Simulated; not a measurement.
All-electron atom: Tc14+ in [Ne] 3s2 3p5 3d10 4s2 (not the ground configuration).

All-electron calculation, scalar-relativistic Kohn-Sham, PBE, spin-polarised, spherical densities, finite nucleus; open shells are filled with parallel spins first (spin-orbit coupling, left out, can overturn this in heavy ions); Fermi nuclear charge, rms radius 4.4112 fm. Program: a radial shooting solver on a logarithmic mesh with Libxc functionals.

Energy parts (hartree):
total: -4202.85464
kinetic: 4342.29342
electron-nucleus: -9770.47011
Hartree: 1342.36304
exchange-correlation: -117.04099

Orbitals (lengths in bohr, moments of r in powers of bohr; <r^-3> diverges for s and p1/2; r(max) is where P^2 peaks):
orbital  occ.  eigenvalue (hartree)   r(max)  <r^-3>      <r>
1s up       1             -779.8504  0.02228       -  0.03428
1s down     1             -779.8044  0.02228       -  0.03428
2s up       1             -121.8640   0.1261       -   0.1494
2s down     1             -121.8367   0.1261       -   0.1494
2p up       3             -110.4547   0.1007    2780   0.1301
2p down     3             -110.4094   0.1007    2778   0.1301
3s up       1             -30.77530   0.3693       -   0.4088
3s down     1             -30.67999   0.3694       -   0.4091
3p up       3             -27.00299   0.3618   489.3   0.4075
3p down     2             -26.90764   0.3619   488.6   0.4079
3d up       5             -20.94217   0.3060   66.69   0.3844
3d down     5             -20.86031   0.3057   66.74   0.3847
4s up       1             -12.32342   0.8657       -   0.9066
4s down     1             -12.30407   0.8670       -   0.9079

The highest occupied level is 4s down at -334.81 eV. The spin density at the nucleus is 0.025 e/bohr^3 (1s -3.425, 2s 1.166, 3s 1.522, 4s 0.762). Spin moment in Bohr magnetons: 1.

Run time: the run behind this took 0.15 s on one thread (processor not recorded).
